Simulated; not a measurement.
Species: a nucleus of charge 85.1 with 84 electrons. Configuration: [Hg] 6p4. Calculated with a radial shooting solver on a logarithmic mesh with Libxc functionals: scalar-relativistic Kohn-Sham, r2SCAN, spin-polarised, spherical densities, finite nucleus; open shells are filled with parallel spins first (spin-orbit coupling, left out, can overturn this in heavy ions); meta-GGA in the generalised Kohn-Sham scheme; Fermi nuclear charge, rms radius 5.6915 fm.

Radial electron density D(r) = 4 pi r^2 rho(r):

```
   r/bohr * D(r) (the largest magnitude, 158, reaches the edge; | marks zero)
 0.001077 |     *
  0.00146 |        *
 0.001979 |            *
 0.002682 |                 *
 0.003606 |                        *
 0.004887 |                               *
 0.006623 |                                     *
 0.008976 |                                         *
  0.01207 |                                        *
  0.01636 |                                     *
  0.02217 |                                     *
  0.03004 |                                            *
  0.04039 |                                                      *
  0.05474 |                                                      *
  0.07418 |                                             *
   0.1005 |                                               *
   0.1352 |                                                     *
   0.1832 |                                       *
   0.2483 |                              *
   0.3365 |                                    *
   0.4524 |                         *
   0.6131 |            *
   0.8309 |         *
    1.126 |     *
    1.514 |  *
    2.052 | *
    2.781 |*
    3.769 *
    5.067 *
    6.867 *
```

D(r) has 4 maxima, at r = 0.00996, 0.0470, 0.131, 0.331 bohr, and minima at 0.0195, 0.0836, 0.237 bohr, inside which lie 1.86, 10.93, 30.11 electrons.

Run time: the calculation behind this took 0.16 s on one thread (processor not recorded).
